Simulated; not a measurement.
`B[SiH2][SiH3]` + `N=CO` → `BN=CO` + `[SiH3][SiH3]` at 298.15 K and 1 bar (cleavage of the B–Si bond).

Gas-phase electronic energies from the program, PBE0-D4/def2-TZVP geometries. CBS: MP2 limit from def2 TZ/QZ plus the TZ coupled-cluster correction, frozen cores. This one scheme is used for every species. One conformer a species, not always the lowest.

| species | CCSD(T)/CBS energy (Eh) | H − E (kJ/mol) | S (J/(mol·K)) |
| --- | --- | --- | --- |
| `B[SiH2][SiH3]` | -607.10947 | 181.2 | 332.5 |
| `N=CO` | -169.71775 | 133.0 | 250.2 |
| `BN=CO` | -195.12883 | 166.1 | 287.1 |
| `[SiH3][SiH3]` | -581.74359 | 143.7 | 274.2 |

H − E and S are ideal-gas, rigid-rotor, harmonic terms from PBE0-D4/def2-TZVP, for one conformer and one mirror image of each species. 1 Eh = 2625.50 kJ/mol, R = 8.31446 J/(mol·K).

By hand: ΔE, ΔH, ΔS and ΔG.

ΔE = (-195.12883) + (-581.74359) − (-607.10947) − (-169.71775) = -0.04520 Eh = -118.7 kJ/mol. Δ(H − E) = 166.1 + 143.7 − 181.2 − 133.0 = -4.4, so ΔH = -123.1 kJ/mol. ΔS = 287.1 + 274.2 − 332.5 − 250.2 = -21.4 J/(mol·K). ΔG = -123.1 − 298.15 × (-21.4)/1000 = -116.7 kJ/mol.

By hand: the equilibrium constant, and the temperature at which ΔG would vanish if ΔH and ΔS stayed fixed.

log₁₀ K = −ΔG/(RT ln 10) = 20.4. ΔG = 0 at ΔH/ΔS = 5752 K, far beyond where these terms or the molecules hold.

ΔH outweighs TΔS. A doubt of 5 kJ/mol in ΔE shifts log₁₀ K by 0.9 here. Other conformers and mirror images would add mixing entropy, several J/(mol·K) or more a flexible species. These are equilibria of isolated gas molecules and say nothing of rates. Largest T1 diagnostic: 0.015 (customary marks: 0.02 for closed shells, 0.045 for open ones).

Wall-clock times of runs on species here (6 to 10 atoms): PBE0-D4/def2-TZVP relaxation (4 runs), 6 to 36 s each; PBE0-D4/def2-TZVP vibrational analysis (4 runs), 20 s to 2 min each. They ran on 2 threads of various Arm Neoverse processors (where recorded). Some hosts were shared, and the program was a development build.
